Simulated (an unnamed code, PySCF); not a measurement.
H$_{2}$AlCl$_{2}$FO (SMILES O.[F][Al]([Cl])[Cl]), singlet, at a GFN2-xTB geometry (such geometries of metal compounds can be far from the true shape). Base run: PySCF with CASSCF(4,3)/6-31G.

Input for PySCF:
```python
from pyscf import gto, scf, mcscf
import numpy

mol = gto.M(
    atom='''
Al    0.25641555   -0.00623480   -0.02460383
F     1.73776072   -0.77934312   -0.06565176
Cl   -0.16802856    0.99881769    1.69976272
Cl   -0.52108682    0.50191084   -1.84144997
O    -0.72988078   -1.73315134    0.31628197
H    -0.64895841   -2.16110051    1.17548514
H    -0.77028282   -2.39093341   -0.38634190
''',
    basis='6-31g',
    verbose=4,
)

mf = scf.RHF(mol)
mf.kernel()
mc = mcscf.CASSCF(mf, 3, 4)
mc.fix_spin_(ss=0.0)
mc.kernel()
occ = numpy.linalg.eigvalsh(mc.fcisolver.make_rdm1(mc.ci, mc.ncas, mc.nelecas))[::-1]
ss = mc.fcisolver.spin_square(mc.ci, mc.ncas, mc.nelecas)[0]
print('natural occupations', occ.round(4), ' <S^2>', round(ss, 4))
```

Programs used: unnamed code, PySCF; a row that names a program was run with it.

Variants of this job, named by their change:

```csv
change,ΔE vs base (kcal/mol),natural occupations,<S^2> of the state,outcome
base,0.000,2.00 1.99 0.01,0.00,converged
"active space = 6 electrons, 7 orbitals",-16.54,1.99 1.99 1.99 0.01 0.01 0.01 0.00,0.00,converged
"code = unnamed; correction = SC-NEVPT2, all electrons",___,-,-,converged
"active space = 8 electrons, 7 orbitals",-16.68,2.00 1.99 1.99 1.99 0.02 0.01 0.01,0.00,converged
orbitals = fixed (CASCI),4.54,2.00 2.00 0.00,0.00,converged
correction = SC-NEVPT2,-228.0,2.00 1.99 0.01,0.00,converged
orbitals = fixed (CASCI); correction = SC-NEVPT2,-228.3,2.00 2.00 0.00,0.00,converged
start = MP2 natural orbitals,-,-,-,not converged
solver = newton,-0.002,2.00 1.99 0.01,0.00,converged
fix_spin_ = off,-0.002,2.00 1.99 0.01,0.00,converged
conv_tol = 1e-5,4.54,2.00 2.00 0.00,0.00,converged
```

Question: Complete the blanks.

Answer: 
- code = unnamed; correction = SC-NEVPT2, all electrons, ΔE vs base (kcal/mol): -229.7

Active orbitals are taken around the Fermi level unless the row says otherwise; CASSCF can end in different local minima, and two programs can end on different orbitals. State-averaged rows give the lowest state.
